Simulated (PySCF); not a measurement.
A PySCF script (with the pyscf-properties extension) for the NMR shieldings of `[PH2+]1[B@-](C=C)(C)[PH2+][B@H-]1C`, C4H14B2P2, on a GFN2-xTB geometry:

```python
import basis_set_exchange as bse
import numpy as np
from pyscf import gto, dft
from pyscf.prop import nmr

atoms = """
C    -2.336314    1.918553   -0.314605
C    -1.997390    0.948324    0.521011
B    -1.004306   -0.251572    0.221036
C    -1.664748   -1.736167    0.202859
P     0.634244   -0.261529    1.352910
B     1.768973   -0.619981   -0.217279
C     3.095833    0.296357   -0.330776
P     0.236504   -0.030509   -1.306319
H    -1.935160    1.963341   -1.317989
H    -3.032803    2.702412   -0.059506
H    -2.458109    0.962214    1.505612
H    -0.919755   -2.517307    0.039898
H    -2.409558   -1.833616   -0.585754
H    -2.168218   -1.963690    1.141391
H     0.895244    0.974992    1.929572
H     0.724984   -1.003010    2.527716
H     1.925600   -1.792329   -0.339199
H     2.883234    1.357667   -0.193809
H     3.837587    0.020541    0.417127
H     3.576058    0.190666   -1.302190
H     0.377050    1.279032   -1.741259
H    -0.039359   -0.585005   -2.552083
"""
names = dict.fromkeys(["C", "B", "P", "H"], "pcSseg-1")
basis = {el: gto.basis.parse(bse.get_basis(n, elements=[el], fmt="nwchem")) for el, n in names.items()}
mol = gto.M(atom=atoms, basis=basis, charge=0, verbose=0)
mf = dft.RKS(mol, xc="PBE0")
mf.grids.level = 2
mf.grids.alignment = dft.numint.BLKSIZE   # the property module wants whole blocks of grid points
mf.conv_tol = 1e-9
mf.kernel()

calc = nmr.RKS(mf)   # GIAO
C = mf.mo_coeff
Co = C[:, mf.mo_occ > 0]
resp = mf.gen_response(singlet=True, hermi=2)
def vind(x):   # induced exchange potential for any number of trial vectors
    d = np.einsum("pi,xij,qj->xpq", C, 2 * x.reshape(-1, C.shape[1], Co.shape[1]), Co, optimize=True)
    return np.einsum("xpq,pi,qj->xij", resp(d - d.transpose(0, 2, 1)), C, Co, optimize=True).ravel()
mo1, _ = nmr.rhf.solve_mo1(calc, with_cphf=vind)
sigma = calc.kernel(mo1)
for i, s in enumerate(sigma):   # ppm
    print("%2d %-2s %9.2f" % (i, mol.atom_pure_symbol(i), np.trace(s) / 3))
```

Task: Give the expected output.

Result: 
```
 0 C      60.21
 1 C      29.98
 2 B     118.00
 3 C     180.99
 4 P     452.15
 5 B     131.82
 6 C     181.55
 7 P     461.38
 8 H      26.44
 9 H      26.08
10 H      25.14
11 H      31.20
12 H      31.39
13 H      31.20
14 H      28.65
15 H      27.88
16 H      28.58
17 H      31.66
18 H      31.37
19 H      31.37
20 H      28.31
21 H      27.98
```

These numbers come from an equivalent density-fitted implementation of the same equations, which agrees with the script to about 0.01 ppm for H and up to a few tenths of a ppm for heavy atoms, so last digits may differ.

Size and cost of the density-fitted run: 220 basis functions, 42 s wall time on 1 thread of an Arm Neoverse V2, shared host; peak memory 1 GiB.
